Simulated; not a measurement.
Exchange energies: the exact (Fock) value of the Kohn-Sham orbitals and density-functional approximations, in hartree. Species: Rb4+ [Ar] 3d10 4s2 4p3; F6+ [He] 2s1; No+ [Rn] 5f14 7s1; Mo [Kr] 4d5 5s1. Method: non-relativistic Kohn-Sham, exchange-only B88, spin-polarised, spherical densities, point nucleus; computed with a radial shooting solver on a logarithmic mesh with Libxc functionals. Every spin shell is full or empty, so the densities are truly spherical. Functionals are evaluated on that one density, not self-consistently.

exact: Rb4+ -96.4727; F6+ -6.11174; No+ -511.572; Mo -119.752
LDA: Rb4+ -91.155; F6+ -5.3017; No+ -494.40; Mo -113.57
PW91: Rb4+ -96.496; F6+ -6.0496; No+ -511.97; Mo -119.81
PW86: Rb4+ -96.497; F6+ -6.1353; No+ -509.39; Mo -119.70
EV93: Rb4+ -96.488; F6+ -6.3718; No+ -508.87; Mo -119.59
revTPSS: Rb4+ -95.692; F6+ -6.1254; No+ -507.25; Mo -118.75
SCAN: Rb4+ -96.712; F6+ -6.1015; No+ -511.69; Mo -120.06
r2SCAN: Rb4+ -96.447; F6+ -6.0984; No+ -510.52; Mo -119.72
TASK: Rb4+ -94.159; F6+ -6.0073; No+ -503.26; Mo -116.99

Timing: 4 timed runs behind this needed 0.18 to 0.76 s of wall time each, on one thread (processor not recorded).
